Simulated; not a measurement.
The same ligand exchange along the group B, Al, Ga.

Program: an electronic-structure code. Geometries: PBE0-D4/def2-TZVP. ΔE: electronic, gas phase. CCSD(T)/CBS adds triple-zeta CCSD(T) − MP2 to the extrapolated MP2 energy (def2 sets, frozen cores). This one scheme is used for every species. DFT in def2-TZVPP. For Ga, Se outer-core shells are correlated without core-valence functions, which leaves a few kJ/mol of doubt a bond. Scalar relativity is left out up to krypton. Each species was taken in one conformer, which may not be the lowest.

| reaction | CCSD(T)/def2-SVP (eV) | ωB97M-V (eV) |
| --- | --- | --- |
| `C[Se]BF` + H₂S → `FBS` + `C[SeH]` | -0.13 | -0.07 |
| `C[Se][AlH][F]` + H₂S → `[F][AlH][SH]` + `C[SeH]` | 0.00 | 0.00 |
| `C[Se][GaH][F]` + H₂S → `[F][GaH][SH]` + `C[SeH]` | 0.10 | 0.12 |

Task: Give the CCSD(T)/CBS values in the same order. (Estimate.)

Result: The calculation gave: -0.02, 0.03, 0.15 eV.

Largest T1 diagnostic: 0.014, for `[F][GaH][SH]`.

Wall times of runs on species here (3 to 8 atoms): PBE0-D4/def2-TZVPP single point (8 runs), 0.25 to 3.6 s each; PBE0-D4/def2-TZVP vibrational analysis (8 runs), 2.9 s to 2.2 min each. They ran on 2 to 4 threads (processor not recorded). The program was a development build.
